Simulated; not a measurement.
Results of a calculation; reference values are marked as such.
Task: These are the eigenvalues of the occupied orbitals of an atom or ion with whole-number occupations (hartree). Code: a radial shooting solver on a logarithmic mesh with Libxc functionals. Model: Dirac Kohn-Sham, PBE, spin-unpolarised, spherical densities, point nucleus.

1s1/2: -4036.078
2s1/2: -747.8679
2p1/2: -720.4629
2p3/2: -594.2310
3s1/2: -187.6533
3p1/2: -175.2471
3p3/2: -146.3329
3d3/2: -126.6051
3d5/2: -120.6755
4s1/2: -47.43953
4p1/2: -41.89629
4p3/2: -34.44532
4d3/2: -25.59186
4d5/2: -24.21462
4f5/2: -12.60218
4f7/2: -12.25113
5s1/2: -10.72217
5p1/2: -8.61650
5p3/2: -6.91351
5d3/2: -3.84560
5d5/2: -3.59656
6s1/2: -2.10144
6p1/2: -1.50459
6p3/2: -1.22443
5f5/2: -0.56296
7s1/2: -0.55275
5f7/2: -0.54044

Which element is it, and in what charge state? The configuration may be excited. Open shells, if any, are shared by 2j + 1.

Result: Z = 90, thorium, charge +2: Th2+ in [Rn] 5f1 7s1. The list shows which subshells hold electrons but not how many an open one holds; the 1s level, -4036.1 hartree, gives Z - s = 89.8 by -(Z - s)^2/2, which with screening and relativity narrows Z to a few neighbours, and the depths of the outer levels then fix element, charge and occupations together.

Time and hardware: the run behind this took 0.21 s of wall time on one thread (processor not recorded).
